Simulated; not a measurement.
Values are calculated unless marked as measured or tabulated.
Species: Rn VII. Configuration: [Hg]. Level of theory: scalar-relativistic Kohn-Sham, PBE, spin-polarised, spherical densities, finite nucleus; Fermi nuclear charge, rms radius 5.6915 fm (a radial shooting solver on a logarithmic mesh with Libxc functionals).

Unscreened Slater integrals over Kohn-Sham orbitals (eV). They are taken over the spin-up orbitals.

\begin{tabular}{lr}
integral & value \\ \hline
F0(6s,6s) & 14.533 \\
F0(6s,5d) & 16.924 \\
G2(6s,5d) & 3.3156 \\
F0(6s,5p) & 17.534 \\
G1(6s,5p) & 1.5830 \\
F0(6s,5s) & 17.849 \\
G0(6s,5s) & 0.94457 \\
F0(5d,5d) & 23.218 \\
F2(5d,5d) & 12.332 \\
F4(5d,5d) & 8.3509 \\
F0(5d,5p) & 25.277 \\
F2(5d,5p) & 13.114 \\
G1(5d,5p) & 16.210 \\
G3(5d,5p) & 10.183 \\
F0(5d,5s) & 26.334 \\
G2(5d,5s) & 11.176 \\
F0(5p,5p) & 28.164 \\
F2(5p,5p) & 15.232 \\
F0(5p,5s) & 29.769 \\
G1(5p,5s) & 19.858 \\
F0(5s,5s) & 31.798 \\
\end{tabular}

Time and hardware: the calculation behind this took 0.28 s (wall time) on one thread (processor not recorded).
